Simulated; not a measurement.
Q: Species: Po4+. Configuration: [Hg]. Method: Dirac Kohn-Sham, PBEsol, spin-unpolarised, spherical densities, finite nucleus; Fermi nuclear charge, rms radius 5.5628 fm; computed with a radial shooting solver on a logarithmic mesh with Libxc functionals.

Spin-orbit splittings of the eigenvalues, e(l+1/2) - e(l-1/2), with zeta = 2 splitting/(2l+1) and mean radii in bohr:

| shell | occ. | splitting (eV) | zeta (eV) | <r> j=l-1/2 | <r> j=l+1/2 |
|---|---|---|---|---|---|
| 2p | 6 | 2455 | 1637 | 0.05292 | 0.06209 |
| 3p | 6 | 551.5 | 367.6 | 0.1587 | 0.1754 |
| 3d | 10 | 116.5 | 46.60 | 0.1521 | 0.1571 |
| 4p | 6 | 136.9 | 91.28 | 0.3704 | 0.4054 |
| 4d | 10 | 25.56 | 10.22 | 0.4080 | 0.4190 |
| 4f | 14 | 5.982 | 1.709 | 0.4260 | 0.4320 |
| 5p | 6 | 27.28 | 18.19 | 0.8584 | 0.9452 |
| 5d | 10 | ? | ? | 1.136 | 1.172 |

Estimate the 5d splitting.

A: 3.534 eV (zeta = 1.414 eV).

Timing: the run behind this took 0.17 s of wall time on one thread (processor not recorded).
